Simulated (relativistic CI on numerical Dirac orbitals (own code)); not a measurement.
Radial Dirac CI calculation of Hs⁺.

Command:

```sh
python run_levels.py task.json out
```

Input:

```
atom Hs  Z=108  charge=1  electrons=107
nucleus A=269  rms_radius_fm=5.9666
hamiltonian dirac-coulomb  breit=on  qed=on  c_scale=1
orbitals kli  potential=per-configuration
slater_scale 1
correlation none
mixing on
grid step=0.0125 r_max=161.8
scf mixing=1.3 start=green max_iterations=99 tolerance=2e-08 node_fill=0.05
configurations
  [Rn] 5f14 6d5 7s2
end
```

Output:

```
SCF 1: [Rn] 5f14 6d5 7s2
 iter      energy (Ha)   residual   last orbital (Ha)
    1    -42789.786133   2.91e+00     -1.17789
    2    -42532.920579   1.13e+01     -0.31768
    3    -42824.836579   1.12e+00     -1.85700
    4    -42835.689076   8.98e-01     -1.20026
    5    -42836.932173   5.02e-01     -1.11405
    6    -42837.004984   4.36e-01     -1.04182
    7    -42837.166367   1.96e-01     -0.86225
    8    -42837.206424   1.01e-01     -0.78981
    9    -42837.212548   6.78e-02     -0.76547
   10    -42837.193981   1.43e-01     -0.82401
   11    -42837.217098   1.28e-02     -0.74131
   12    -42837.216709   1.52e-02     -0.73483
   13    -42837.218880   1.19e-02     -0.72712
   14    -42837.218788   1.44e-02     -0.72416
   15    -42837.214875   1.76e-02     -0.74429
   16    -42837.223633   1.68e-02     -0.74887
   17    -42837.207189   2.57e-02     -0.75161
   18    -42837.219130   3.11e-03     -0.74958
   19    -42837.218803   1.34e-04     -0.74975
   20    -42837.218792   3.81e-05     -0.74978
   21    -42837.218787   7.43e-06     -0.74978
   22    -42837.218788   3.78e-07     -0.74978
   23    -42837.218788   4.18e-08     -0.74978
   24    -42837.218788   3.95e-09     -0.74978
orbital energies (Ha): 5f5/2 -2.1865  5f7/2 -2.0243  6s -4.3457  6p1/2 -3.1485  6p3/2 -2.0270  7s -0.7498  6d3/2 -0.7378  6d5/2 -0.6605
configuration averages (Ha): Dirac-Coulomb, Breit, QED
  6d5                         -42837.218788   68.927135   49.613706
levels: no., configuration, term, J, E (cm-1), weight
   1 6d5                    6S   5/2              0.0  0.74
   2 6d5                    4G   5/2          13541.0  0.28
   3 6d5                    4G   7/2          19918.5  0.58
   4 6d5                    4D   3/2          20679.4  0.44
   5 6d5                    4G   11/2         21291.5  0.65
   6 6d5                    4G   5/2          22397.7  0.37
   7 6d5                    4G   9/2          22730.3  0.74
   8 6d5                    4P   1/2          24409.7  0.62
   9 6d5                    4D   7/2          28439.7  0.50
  10 6d5                    2D   5/2          29697.3  0.35
  11 6d5                    2I   11/2         32084.6  0.66
  12 6d5                    2F   7/2          32847.6  0.36
  13 6d5                    4D   1/2          33370.5  0.70
  14 6d5                    2D   3/2          33815.8  0.45
lowest total energy -42718.864395 Ha
end: converged
```

Against the reference input this run has: SCF mixing 1.3. The reference run ends at -42718.864395 Ha with Breit and QED terms. The iteration limit was 99 against 150. The change (SCF mixing 1.3) leaves the energy and the levels as they were.

With so few configurations and no correlation, terms lie too far apart (by 10 to 50 % or more near neutrality), their order can be wrong, and levels of other configurations are missing. Terms and fine structure of an open d or f shell near neutrality can be off by tens of per cent either way.
